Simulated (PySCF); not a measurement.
Ranking problems on computed properties.

All species are isolated and taken at one optimised geometry, non-relativistic unless stated; the electronic structure was computed with PySCF and density fitting.

Dipoles, sizes and rotational constants follow the conformer. The torsions of the flexible species, by atom-mapped SMILES:
- `[CH3:1][CH2:2][CH2:3][CH2:4][O:5][CH2:6][CH3:7]`: C1–C2–C3–C4 -178°, C2–C3–C4–O5 62°, C3–C4–O5–C6 -177°, C4–O5–C6–C7 180°
- `[CH3:1][N:2]([CH3:3])[c:4]1[cH:5][cH:6][o:7][cH:8]1`: C1–N2–C4–C5 29°
- `[CH3:1][N:2]([CH3:3])[c:4]1[cH:5][cH:6][cH:7][o:8]1`: C1–N2–C4–C5 -5°
- `[CH3:1][CH2:2][C@@H:3]([CH3:4])[NH2:5]`: C1–C2–C3–C4 62°, H–N5–C3–C2 178°, H–N5–C3–C2 61°
- `[CH3:1][CH2:2][CH2:3][CH2:4][CH2:5][O:6][CH3:7]`: C1–C2–C3–C4 180°, C2–C3–C4–C5 180°, C3–C4–C5–O6 179°, C4–C5–O6–C7 180°
- `[CH3:1][CH2:2][c:3]1[s:4][c:5](=[S:6])[s:7][c:8]1[Cl:9]`: C1–C2–C3–S4 -80°
- `[CH:1]#[C:2][GeH2:3][N:4]=[CH2:5]`: C2–Ge3–N4–C5 0°
- `[CH3:1][CH:2]([CH3:3])[O:4][CH:5]([CH3:6])[CH3:7]`: C1–C2–O4–C5 -84°, C2–O4–C5–C6 153°
- `[CH3:1][CH2:2][Se:3](=[O:4])(=[O:5])[C@@H:6]([F:7])[O:8][CH3:9]`: C1–C2–Se3–O4 -67°, C2–Se3–C6–F7 -66°, Se3–C6–O8–C9 164°
- `[CH3:1][C:2]#[C:3][CH2:4][NH:5][C:6]([CH3:7])=[O:8]`: C3–C4–N5–C6 -122°, C4–N5–C6–C7 176°

The conformers of `C[S][GeH]1[O]CC[O]1` and `C=CCOC(=O)OCC=C` aren't listed.

Task: Rank by vertical ionisation energy, lowest first (ΔSCF CAM-B3LYP/def2-SVPD at PBE0-D3(BJ)/def2-SVP geometries).
A. `CCCCCOC`
B. `CN(C)c1ccoc1`
C. `CCCCOCC`
D. `CN(C)c1ccco1`
E. `CC[C@@H](C)N`

Result: D (7.19 eV), B (7.45 eV), E (9.35 eV), C (9.61 eV), A (9.79 eV).

Task: Rank by HOMO–LUMO gap, lowest first (CAM-B3LYP/def2-SVPD at PBE0-D3(BJ)/def2-SVP geometries).
A. `O(CC)CCCC`
B. `CN(C)c1ccoc1`
C. `CC[C@@H](C)N`
D. `C[S][GeH]1[O]CC[O]1`
E. `C#[C][GeH2][N]=C`
F. `c1(Cl)sc(=S)sc1CC`

Result: F (6.44 eV), B (8.06 eV), E (9.00 eV), D (9.25 eV), C (9.76 eV), A (10.24 eV).

Task: By how much do the two ends of that ranking differ?

Result: By 3.80 eV, between `CCCCOCC` and `CCc1sc(=S)sc1Cl`.

Task: Rank by smallest rotational constant, highest first (PBE0-D3(BJ)/def2-SVP).
A. `O(C)CCCCC`
B. `CCc1sc(=S)sc1Cl`
C. `CCOCCCC`
D. `CC(C)OC(C)C`
E. `[H][Ge]([H])([H])[O]C`
F. `C1[C@](O1)(F)C`

Result: F (4.170 GHz), E (3.767 GHz), D (1.386 GHz), C (0.924 GHz), A (0.741 GHz), B (0.451 GHz).

Task: Give the two extremes of that set in cm⁻¹.

Result: `CCc1sc(=S)sc1Cl`: 0.0150 cm⁻¹; `C[C@@]1(F)CO1`: 0.1391 cm⁻¹.

Task: Rank by electronic spatial extent ⟨r²⟩ about the centre of nuclear charge, highest first (CAM-B3LYP/def2-SVPD at PBE0-D3(BJ)/def2-SVP geometries).
A. `s1c(c(sc1=S)Cl)CC`
B. `CCCCOCC`
C. `CN(C)c1ccoc1`
D. `CC(C)OC(C)C`
E. `CO[C@@H]([Se](=O)(=O)CC)F`
F. `C[C@@]1(F)CO1`
G. `CN(C)c1ccco1`

Result: A (2331 bohr²), E (1625 bohr²), B (1338 bohr²), D (1012 bohr²), C (996 bohr²), G (974 bohr²), F (354 bohr²).

Task: Rank by lowest triplet excitation (Tamm–Dancoff), lowest first (TDA CAM-B3LYP/def2-SVPD at PBE0-D3(BJ)/def2-SVP geometries).
A. `[H][Ge]([H])([H])[O]C`
B. `[C@H](F)(OC)[Se](=O)(=O)CC`
C. `C[C@]1(CO1)F`
D. `C=CCOC(=O)OCC=C`

Result: D (4.34 eV), B (5.84 eV), A (6.25 eV), C (7.87 eV).

Task: Rank by static isotropic polarisability, lowest first (CAM-B3LYP/def2-SVPD at PBE0-D3(BJ)/def2-SVP geometries).
A. `C[S][GeH]1[O]CC[O]1`
B. `CCC1=C(Cl)SC(=S)S1`
C. `C#[C][GeH2][N]=C`
D. `C=CCOC(=O)OCC=C`
E. `CC#CCNC(C)=O`
F. `CCCCOCC`
G. `C[C@@H](N)CC`
H. `[H][Ge]([H])([H])[O]C`

Result: H (49.2 au), G (60.6 au), C (70.5 au), F (81.6 au), E (84.9 au), A (89.8 au), D (96.9 au), B (138.2 au).

Wall time of the runs with 9 to 21 atoms in the input: PBE0-D3(BJ)/def2-SVP geometry optimisation (6 runs), 12 to 64 s each; TDDFT CAM-B3LYP/def2-SVPD (14 runs), 27 s to 23 min each. They ran on one thread of Arm Neoverse N1 (where recorded). The times give a sense of scale, and aren't a controlled comparison. Some hosts were shared with other jobs.
